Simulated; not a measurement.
Gas-phase electronic energies from the program, PBE0-D4/def2-TZVP geometries. CCSD(T)/CBS adds triple-zeta CCSD(T) − MP2 to the extrapolated MP2 energy (def2 sets, frozen cores). DFT in def2-TZVPP. B3LYP here is the variant with VWN-RPA as its local correlation; programs differ in this. def2 core potentials past Kr. For Hf, Sb outer-core shells are correlated without core-valence functions, which leaves a few kJ/mol of doubt a bond. One conformer a species, not always the lowest.

Reaction (redistribution): `[NH2][Hf]([F])([F])[Cl]` + `C[CH](C)[SbH2]` → `[CH3][Hf]([F])([F])[Cl]` + `C[CH](N)[SbH2]`

`[NH2][Hf]([F])([F])[Cl]`:

Cartesian coordinates in Å:
```
N -0.109 -0.915 0.856
Hf 0.042 0.617 -0.433
F 1.447 1.736 0.186
F -1.651 1.478 -0.482
Cl 0.574 -0.184 -2.587
H -0.954 -1.432 1.058
H 0.649 -1.301 1.402
```

`C[CH](C)[SbH2]`:

Cartesian coordinates in Å:
```
C -0.948 1.041 -0.643
C -0.467 -0.226 0.045
C 0.434 0.075 1.228
Sb 0.471 -1.534 -1.431
H -1.476 1.687 0.067
H -0.108 1.620 -1.041
H -1.630 0.832 -1.470
H -1.335 -0.800 0.385
H 1.336 0.607 0.911
H 0.751 -0.833 1.744
H -0.085 0.712 1.954
H 1.153 -2.581 -0.261
H 1.905 -0.599 -1.487
```

`[CH3][Hf]([F])([F])[Cl]`:

Z-matrix (Å, degrees):
```
C
Hf 1 2.193
H 1 1.096 2 111.1
H 1 1.096 2 111.1 3 -119.9
H 1 1.096 2 111.4 3 120.1
F 2 1.895 1 105.5 3 -179.2
F 2 1.895 1 105.5 3 -60.9
Cl 2 2.347 1 106.8 3 60.0
```

`C[CH](N)[SbH2]`:

Cartesian coordinates in Å:
```
C 0.351 0.289 -1.181
C 0.496 0.141 0.318
N 0.056 1.346 0.985
Sb -0.537 -1.666 1.092
H 0.740 -0.583 -1.707
H 0.892 1.179 -1.520
H -0.699 0.405 -1.464
H 1.549 -0.015 0.569
H 0.186 1.303 1.988
H -0.923 1.532 0.805
H -0.114 -2.711 -0.197
H -1.995 -1.221 0.312
```

```csv
level,ΔE (eV)
ωB97X-V,1.44
B3LYP,1.39
HF/def2-TZVPP,1.50
HF/CBS(def2),1.49
```

(1) What does CCSD(T)/CBS give? (An estimate is asked.)

Largest T1 diagnostic among the species: 0.015.

## Answers

(1) The calculation gave: +1.45 eV. The listed levels differ from it by -0.01, -0.06, 0.05, 0.04 eV.

From PBE to PBE0 (25 % exact exchange), in def2-TZVPP and without D4, ΔE moves by +0.06 eV.

CCSD(T)/CBS has its own doubt, a few kJ/mol and more with outer-core shells, so smaller differences from it don't rank the levels.

Wall-clock times of runs on species here (7 to 13 atoms): PBE0-D4/def2-TZVPP single point (4 runs), 1.9 to 3.9 s each on 2 to 4 threads; wB97X-V/def2-TZVPP single point (4 runs), 4.3 to 10 s each on 2 to 4 threads; PBE0-D4/def2-TZVP vibrational analysis (3 runs), 30 s to 1.8 min each on 2 to 4 threads, plus one NVIDIA H100 GPU for one of the runs; CCSD(T)/def2-TZVPP single point (4 runs), 2.5 s to 4.4 min each on 2 to 4 threads, plus one NVIDIA H100 GPU for one of the runs. They ran on various AMD EPYC and Arm Neoverse processors (where recorded). Some hosts and some GPUs were shared with other jobs. The program was a development build.
